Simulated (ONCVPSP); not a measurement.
**Building the ONCV potential for In (PBE, fully relativistic).**

ONCVPSP 4.0.1 was run on this input:

```
# ATOM AND REFERENCE CONFIGURATION
# atsym  z   nc   nv     iexc    psfile
  In 49.00    9    2        4      upf
#
#   n    l    f
    1    0    2.00
    2    0    2.00
    2    1    6.00
    3    0    2.00
    3    1    6.00
    3    2   10.00
    4    0    2.00
    4    1    6.00
    4    2   10.00
    5    0    2.00
    5    1    1.00
#
# PSEUDOPOTENTIAL AND OPTIMIZATION
# lmax
    2
#
#   l,   rc,      ep,       ncon, nbas, qcut
    0    2.20    0.00    3    7    3.80
    1    3.05    0.00    4    7    2.60
    2    2.55    0.39    3    7    3.20
#
# LOCAL POTENTIAL
# lloc, lpopt,  rc(5),   dvloc0
    4    1    1.60    0.00
#
# VANDERBILT-KLEINMAN-BYLANDER PROJECTORs
# l, nproj, debl
    0    2    1.00
    1    2    0.90
    2    1    2.80
#
# MODEL CORE CHARGE
# icmod, fcfact, rcfact
    0    0.00    0.00
#
# LOG DERIVATIVE ANALYSIS
# epsh1, epsh2, depsh
   -2.00    5.00    0.02
#
# OUTPUT GRID
# rlmax, drl
    6.00    0.01
#
# TEST CONFIGURATIONS
# ncnf
    4
# nvcnf
#   n    l    f
    2
    5    0    2.00
    5    1    0.00
#
    2
    5    0    1.00
    5    1    0.00
#
    2
    5    0    2.00
    5    1    0.50
#
    2
    5    0    0.00
    5    1    3.00
#
```

Command:

```bash
oncvpspr.x < In.dat > In.out
```

Resulting log (shortened: citation, most of the input echo, consistency checks and plot data are left out):

```
ONCVPSP  (Optimized Norm-Conservinng Vanderbilt PSeudopotential)
relativistic version 4.0.1

#   n    l    f        energy (Ha)
    1    0    2.00    -1.0193078D+03
    2    0    2.00    -1.5257610D+02
    2    1    6.00    -1.3453133D+02    -1.4228092D+02
    3    0    2.00    -2.8954143D+01
    3    1    6.00    -2.3400809D+01    -2.4800607D+01
    3    2   10.00    -1.5770620D+01    -1.6057394D+01
    4    0    2.00    -4.3942470D+00
    4    1    6.00    -2.7939960D+00    -3.0382982D+00
    4    2   10.00    -6.7143675D-01    -7.0301751D-01
    5    0    2.00    -3.0161111D-01
    5    1    1.00    -8.9186277D-02    -1.0017406D-01

Reference configufation results
  iterations    22
  all-electron total energy (Ha)   -5.88321451D+03

Begin loop to  construct optimized pseudo wave functions
and semi-local pseudopoentials for all angular momenta

   Wellstate for l =  0  n =  6 kap= -1
     eigenvalue =   0.6984
     asymptotic potential =   1.1984
     half-point radius =  4.0761

Calculating optimized projector #   1

 for l=   0

    Fraction of norm inside rc  0.373906
    Optimizing pswf for qcut=   3.81 a_B^-1,  ecut=   7.25 Ha
    Residual kinetic energy error=  5.28D-05 Ha
 ERROR pspot:  first pseudo wave function has node,          program will stop
 ERROR pspot: try changing psp parameters for this l
```

The run stopped because the optimised pseudo-wave of the first projector has a node, so the radial equation cannot be inverted for a potential.

The run took about 0.35 s on one core of a shared server CPU.
